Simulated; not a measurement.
ClK, charge +1, doublet, geometry from GFN2-xTB (such geometries of metal compounds can be far from the true shape) (a state made from the parent by changing its charge; the spin is typed, not shown lowest).

The input:
Input:
```yaml
crystal:
  periodic: [false, false, false]
  atoms:
    - {symbol: K, position_ang: [-0.00000000, -0.00000000, -1.52949124]}
    - {symbol: Cl, position_ang: [0.00000000, 0.00000000, 1.70943139]}
basis:
  gaussian:
    orbitals: def2-TZVP
hamiltonian:
  xc: r2scan
total_charge: 1
magnetization: {spin_polarized: true, initial_magnetization: 1}
```

### Question
Give the total energy at the level R2SCAN/def2-TZVP.

### Answer
-1059.838229 Ha

### Question
Give the number of basis functions at the level R2SCAN/def2-TZVP.

### Answer
70

### Question
Give the <S^2> at the level R2SCAN/def2-TZVP.

### Answer
0.756
